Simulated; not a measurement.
Results of a calculation; reference values are marked as such.
Lr75+, configuration [Ar] 3d10. Level of theory: scalar-relativistic Kohn-Sham, PBE, spin-polarised, spherical densities, finite nucleus; Fermi nuclear charge, rms radius 5.95 fm (estimated from 0.836 A^(1/3) + 0.57 fm) (a radial shooting solver on a logarithmic mesh with Libxc functionals).

Normalised radial functions P(r) = r R(r), r in bohr:

```
   r/bohr * 3s, o 3d (the largest magnitude, 3.17, reaches the edge; | marks zero, & curves that meet)
 0.001237                             o       *
  0.00156                             o        *
 0.001967                             o        *
 0.002501                             o         *
 0.003154                             o          *
 0.003977                             o          *
 0.005016                             o          *
 0.006326                             o        *
 0.007978                             o      *
  0.01006                             |o  *
  0.01269                             *o
    0.016                        *    | o
  0.02018                  *          |  o
  0.02545              *              |    o
  0.03209             *               |       o
   0.0408                *            |           o
  0.05145                        *    |                o
  0.06489                             |       *            o
  0.08183                             |                   *    o
   0.1032                             |                         o*
   0.1301                             |                      o  *
   0.1641                             |                o *
    0.207                             |         &
    0.261                             |   &
   0.3292                             |&
   0.4151                             &
   0.5236                             &
   0.6603                             &
```

3s: eigenvalue -12867.5 eV, 2 radial nodes at r = 0.0126, 0.0566 bohr, <r> = 0.122 bohr, 90 % of the charge inside 0.179 bohr. 3d: eigenvalue -9971.4 eV, 0 radial nodes, <r> = 0.116 bohr, 90 % of the charge inside 0.178 bohr.

Cost: the run behind this took 0.17 s of wall time on one thread (processor not recorded).
